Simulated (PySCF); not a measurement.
## $^{29}$Si chemical shifts

PySCF 2.14 calculation with geometry from GFN2-xTB and NMR shieldings at PBE0/pcSseg-1/GIAO; one conformer, isolated molecule, no relativistic terms, averaged over atoms made equivalent by symmetry, fast rotation or ring inversion.

Shieldings were converted by a linear fit to measured shifts: $^{29}$Si: δ = 279.94 − 0.822σ (rms 8.9 ppm, 72 shifts, 25.8 ppm with the 6 outliers that the fit left out vs TMS, solution or neat liquid). A few per cent of atoms miss by over 2 rms, more outside the fitted compound classes.

(1) Give the $^{29}$Si shifts of `C=C1[SiH2]SC(C)(C)C1=O`, `C=C[SiH](C=C)C=C`, `C=CC[SiH2]C1C=C1`, `C#C[SiH2][Si@@H](P)OCC`, `C=C(C#C[SiH2]C)[S@@](C)=O`, `C=C[Si@@H]1C[C@](C)(C=O)S1`.

(2) Match the shifts 5.0, -13.9, -37.4, -47.8, -69.2, -88.2 ppm to `C=C(C)[SiH2]C1C=C1`, `C=C[C@@H]1[SiH2][C@H]1C=C`, `CC(=S)[C@@H]1OC=C[Si@H]1C`, `CC[C@@H](C)[C@H]1CC[C@H]1[SiH3]`, `C#C[Si]1(C)CCC1`, `CC1(C)S[SiH2]C=CC1=O`.

Answers

(1) 
```tsv
compound	environment	δ (ppm)
C=C1[SiH2]SC(C)(C)C1=O	silicon bonded to C, S, 2 H, in a 5-membered ring	-44.7
C=C[SiH](C=C)C=C	silicon bonded to 3 C, H	-36.3
C=CC[SiH2]C1C=C1	silicon bonded to 2 C, 2 H	-39.1
[CH:1]#[C:2][SiH2:3][Si@@H:4]([PH2:5])[O:6][CH2:7][CH3:8]	Si4: silicon bonded to O, P, Si, H	-7.1
[CH:1]#[C:2][SiH2:3][Si@@H:4]([PH2:5])[O:6][CH2:7][CH3:8]	Si3: silicon bonded to C, Si, 2 H	-88.9
C=C(C#C[SiH2]C)[S@@](C)=O	silicon bonded to 2 C, 2 H	-63.9
C=C[Si@@H]1C[C@](C)(C=O)S1	silicon bonded to 2 C, S, H, in a 4-membered ring	-31.9
```

(2) 5.0: CC(=S)[C@@H]1OC=C[Si@H]1C (silicon bonded to 3 C, H, in a 5-membered ring); -13.9: C#C[Si]1(C)CCC1 (silicon bonded to 4 C, in a 4-membered ring); -37.4: C=C(C)[SiH2]C1C=C1 (silicon bonded to 2 C, 2 H); -47.8: CC1(C)S[SiH2]C=CC1=O (silicon bonded to C, S, 2 H, in a 6-membered ring); -69.2: CC[C@@H](C)[C@H]1CC[C@H]1[SiH3] (silicon bonded to C, 3 H); -88.2: C=C[C@@H]1[SiH2][C@H]1C=C (silicon bonded to 2 C, 2 H, in a 3-membered ring).

Timing: 12 timed runs behind this (PBE0/pcSseg-1 NMR shielding; inputs of 17 to 27 atoms) took 23 s to 3.3 min of wall time each (median 62 s), on one thread of various AMD EPYC, Arm Neoverse and Intel Xeon processors (where recorded). Some hosts were shared, so the times are rough.
